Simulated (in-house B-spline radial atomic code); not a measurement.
Whole-atom quantities along the 13-electron series, configuration [Ne] 3s2 3p1. Breit and QED terms are first order and not part of the total energy; the density at the nucleus is averaged over the nuclear charge. Computed with a radial B-spline atomic code at the basis-set limit: Dirac-Hartree-Fock, average of the configuration, finite nuclei.

```json
{"ion": "Os63+", "Z": "76", "E/Z² (Eh)": "-2.1745", "Σ<r²> (bohr²)": "0.15245", "n(0)/Z³ (bohr⁻³)": "3.4868", "Lamb diamagnetic shielding (ppm)": "6582.46", "repulsion over attraction": "0.032441", "Breit energy (eV)": "399.38", "self-energy (eV)": "418.03", "vacuum polarisation (eV)": "-78.269", "Dirac less non-relativistic energy (Eh)": "-903.47"}
{"ion": "Ir64+", "Z": "77", "E/Z² (Eh)": "-2.1815", "Σ<r²> (bohr²)": "0.14752", "n(0)/Z³ (bohr⁻³)": "3.6348", "Lamb diamagnetic shielding (ppm)": "6705.83", "repulsion over attraction": "0.031964", "Breit energy (eV)": "417.05", "self-energy (eV)": "439.64", "vacuum polarisation (eV)": "-83.543", "Dirac less non-relativistic energy (Eh)": "-957.87"}
{"ion": "Pt65+", "Z": "78", "E/Z² (Eh)": "-2.1886", "Σ<r²> (bohr²)": "0.1428", "n(0)/Z³ (bohr⁻³)": "3.7823", "Lamb diamagnetic shielding (ppm)": "6831.08", "repulsion over attraction": "0.031498", "Breit energy (eV)": "435.29", "self-energy (eV)": "462.19", "vacuum polarisation (eV)": "-89.133", "Dirac less non-relativistic energy (Eh)": "-1014.91"}
{"ion": "Au66+", "Z": "79", "E/Z² (Eh)": "-2.1958", "Σ<r²> (bohr²)": "0.13826", "n(0)/Z³ (bohr⁻³)": "3.9416", "Lamb diamagnetic shielding (ppm)": "6958.34", "repulsion over attraction": "0.031041", "Breit energy (eV)": "454.13", "self-energy (eV)": "485.72", "vacuum polarisation (eV)": "-95.073", "Dirac less non-relativistic energy (Eh)": "-1074.73"}
{"ion": "Hg67+", "Z": "80", "E/Z² (Eh)": "-2.203", "Σ<r²> (bohr²)": "0.13391", "n(0)/Z³ (bohr⁻³)": "4.1044", "Lamb diamagnetic shielding (ppm)": "7087.66", "repulsion over attraction": "0.030593", "Breit energy (eV)": "473.58", "self-energy (eV)": "510.28", "vacuum polarisation (eV)": "-101.37", "Dirac less non-relativistic energy (Eh)": "-1137.42"}
{"ion": "Tl68+", "Z": "81", "E/Z² (Eh)": "-2.2104", "Σ<r²> (bohr²)": "0.12973", "n(0)/Z³ (bohr⁻³)": "4.2813", "Lamb diamagnetic shielding (ppm)": "7219.17", "repulsion over attraction": "0.030154", "Breit energy (eV)": "493.66", "self-energy (eV)": "535.91", "vacuum polarisation (eV)": "-108.07", "Dirac less non-relativistic energy (Eh)": "-1203.14"}
{"ion": "Pb69+", "Z": "82", "E/Z² (Eh)": "-2.2178", "Σ<r²> (bohr²)": "0.12572", "n(0)/Z³ (bohr⁻³)": "4.4631", "Lamb diamagnetic shielding (ppm)": "7352.92", "repulsion over attraction": "0.029724", "Breit energy (eV)": "514.38", "self-energy (eV)": "562.66", "vacuum polarisation (eV)": "-115.18", "Dirac less non-relativistic energy (Eh)": "-1271.97"}
{"ion": "Bi70+", "Z": "83", "E/Z² (Eh)": "-2.2254", "Σ<r²> (bohr²)": "0.12186", "n(0)/Z³ (bohr⁻³)": "4.657", "Lamb diamagnetic shielding (ppm)": "7489.03", "repulsion over attraction": "0.029302", "Breit energy (eV)": "535.76", "self-energy (eV)": "590.56", "vacuum polarisation (eV)": "-122.73", "Dirac less non-relativistic energy (Eh)": "-1344.07"}
{"ion": "Po71+", "Z": "84", "E/Z² (Eh)": "-2.233", "Σ<r²> (bohr²)": "0.11815", "n(0)/Z³ (bohr⁻³)": "4.8529", "Lamb diamagnetic shielding (ppm)": "7627.54", "repulsion over attraction": "0.028888", "Breit energy (eV)": "557.82", "self-energy (eV)": "619.67", "vacuum polarisation (eV)": "-130.73", "Dirac less non-relativistic energy (Eh)": "-1419.51"}
{"ion": "At72+", "Z": "85", "E/Z² (Eh)": "?", "Σ<r²> (bohr²)": "?", "n(0)/Z³ (bohr⁻³)": "?", "Lamb diamagnetic shielding (ppm)": "?", "repulsion over attraction": "?", "Breit energy (eV)": "?", "self-energy (eV)": "?", "vacuum polarisation (eV)": "?", "Dirac less non-relativistic energy (Eh)": "?"}
{"ion": "Rn73+", "Z": "86", "E/Z² (Eh)": "-2.2487", "Σ<r²> (bohr²)": "0.11113", "n(0)/Z³ (bohr⁻³)": "5.2562", "Lamb diamagnetic shielding (ppm)": "7912.14", "repulsion over attraction": "0.028083", "Breit energy (eV)": "604.05", "self-energy (eV)": "681.68", "vacuum polarisation (eV)": "-148.22", "Dirac less non-relativistic energy (Eh)": "-1581.01"}
{"ion": "Fr74+", "Z": "87", "E/Z² (Eh)": "?", "Σ<r²> (bohr²)": "?", "n(0)/Z³ (bohr⁻³)": "?", "Lamb diamagnetic shielding (ppm)": "?", "repulsion over attraction": "?", "Breit energy (eV)": "?", "self-energy (eV)": "?", "vacuum polarisation (eV)": "?", "Dirac less non-relativistic energy (Eh)": "?"}
{"ion": "Ra75+", "Z": "88", "E/Z² (Eh)": "-2.2648", "Σ<r²> (bohr²)": "0.10463", "n(0)/Z³ (bohr⁻³)": "5.7514", "Lamb diamagnetic shielding (ppm)": "8208.24", "repulsion over attraction": "0.027305", "Breit energy (eV)": "653.27", "self-energy (eV)": "749.2", "vacuum polarisation (eV)": "-168.06", "Dirac less non-relativistic energy (Eh)": "-1758.06"}
{"ion": "Ac76+", "Z": "89", "E/Z² (Eh)": "?", "Σ<r²> (bohr²)": "?", "n(0)/Z³ (bohr⁻³)": "?", "Lamb diamagnetic shielding (ppm)": "?", "repulsion over attraction": "?", "Breit energy (eV)": "?", "self-energy (eV)": "?", "vacuum polarisation (eV)": "?", "Dirac less non-relativistic energy (Eh)": "?"}
{"ion": "Th77+", "Z": "90", "E/Z² (Eh)": "-2.2815", "Σ<r²> (bohr²)": "0.098574", "n(0)/Z³ (bohr⁻³)": "6.2869", "Lamb diamagnetic shielding (ppm)": "8516.4", "repulsion over attraction": "0.026553", "Breit energy (eV)": "705.62", "self-energy (eV)": "822.79", "vacuum polarisation (eV)": "-190.44", "Dirac less non-relativistic energy (Eh)": "-1951.65"}
{"ion": "Pa78+", "Z": "91", "E/Z² (Eh)": "-2.2902", "Σ<r²> (bohr²)": "0.095703", "n(0)/Z³ (bohr⁻³)": "6.652", "Lamb diamagnetic shielding (ppm)": "8676.11", "repulsion over attraction": "0.026184", "Breit energy (eV)": "733.1", "self-energy (eV)": "862.06", "vacuum polarisation (eV)": "-202.91", "Dirac less non-relativistic energy (Eh)": "-2055.58"}
{"ion": "U79+", "Z": "92", "E/Z² (Eh)": "-2.2989", "Σ<r²> (bohr²)": "0.092936", "n(0)/Z³ (bohr⁻³)": "6.8795", "Lamb diamagnetic shielding (ppm)": "8837.82", "repulsion over attraction": "0.025825", "Breit energy (eV)": "761.32", "self-energy (eV)": "903.06", "vacuum polarisation (eV)": "-215.73", "Dirac less non-relativistic energy (Eh)": "-2163.23"}
{"ion": "Np80+", "Z": "93", "E/Z² (Eh)": "-2.3078", "Σ<r²> (bohr²)": "0.090258", "n(0)/Z³ (bohr⁻³)": "7.3099", "Lamb diamagnetic shielding (ppm)": "9005.02", "repulsion over attraction": "0.025466", "Breit energy (eV)": "790.57", "self-energy (eV)": "945.99", "vacuum polarisation (eV)": "-229.93", "Dirac less non-relativistic energy (Eh)": "-2276.98"}
{"ion": "Pu81+", "Z": "94", "E/Z² (Eh)": "-2.3168", "Σ<r²> (bohr²)": "0.087676", "n(0)/Z³ (bohr⁻³)": "7.5683", "Lamb diamagnetic shielding (ppm)": "9174.11", "repulsion over attraction": "0.025117", "Breit energy (eV)": "820.6", "self-energy (eV)": "990.84", "vacuum polarisation (eV)": "-244.45", "Dirac less non-relativistic energy (Eh)": "-2394.57"}
{"ion": "Am82+", "Z": "95", "E/Z² (Eh)": "-2.3261", "Σ<r²> (bohr²)": "0.085176", "n(0)/Z³ (bohr⁻³)": "7.9519", "Lamb diamagnetic shielding (ppm)": "9348.3", "repulsion over attraction": "0.024771", "Breit energy (eV)": "851.66", "self-energy (eV)": "1037.76", "vacuum polarisation (eV)": "-260.25", "Dirac less non-relativistic energy (Eh)": "-2518.18"}
{"ion": "Cm83+", "Z": "96", "E/Z² (Eh)": "-2.3356", "Σ<r²> (bohr²)": "0.082755", "n(0)/Z³ (bohr⁻³)": "8.4492", "Lamb diamagnetic shielding (ppm)": "9527.72", "repulsion over attraction": "0.024427", "Breit energy (eV)": "883.78", "self-energy (eV)": "1086.81", "vacuum polarisation (eV)": "-277.39", "Dirac less non-relativistic energy (Eh)": "-2648.02"}
```

(1) Fill in the row of At72+.

(2) Fill in the row of Fr74+.

(3) Fill in the row of Ac76+.

(4) With what power of Z does the column «Σ<r²> (bohr²)» change over this range?

Results:

(1) E/Z² (Eh): -2.2408; Σ<r²> (bohr²): 0.11457; n(0)/Z³ (bohr⁻³): 5.0873; Lamb diamagnetic shielding (ppm): 7768.81; repulsion over attraction: 0.028481; Breit energy (eV): 580.6; self-energy (eV): 650.03; vacuum polarisation (eV): -139.29; Dirac less non-relativistic energy (Eh): -1498.63.

(2) E/Z² (Eh): -2.2567; Σ<r²> (bohr²): 0.10782; n(0)/Z³ (bohr⁻³): 5.5021; Lamb diamagnetic shielding (ppm): 8058.78; repulsion over attraction: 0.027691; Breit energy (eV): 628.28; self-energy (eV): 714.72; vacuum polarisation (eV): -157.85; Dirac less non-relativistic energy (Eh): -1667.57.

(3) E/Z² (Eh): -2.2732; Σ<r²> (bohr²): 0.10154; n(0)/Z³ (bohr⁻³): 6.0579; Lamb diamagnetic shielding (ppm): 8361.14; repulsion over attraction: 0.026925; Breit energy (eV): 679.07; self-energy (eV): 785.21; vacuum polarisation (eV): -179.02; Dirac less non-relativistic energy (Eh): -1852.97.

(4) A fit of the logarithm of its size against log Z from Z = 76 to 96 has slope -2.61. Unscreened non-relativistic hydrogenic orbitals would give -2.

Cost: 42 timed runs behind this needed 0.02 to 0.78 s of wall time each (median 0.21 s), on one thread (processor not recorded).
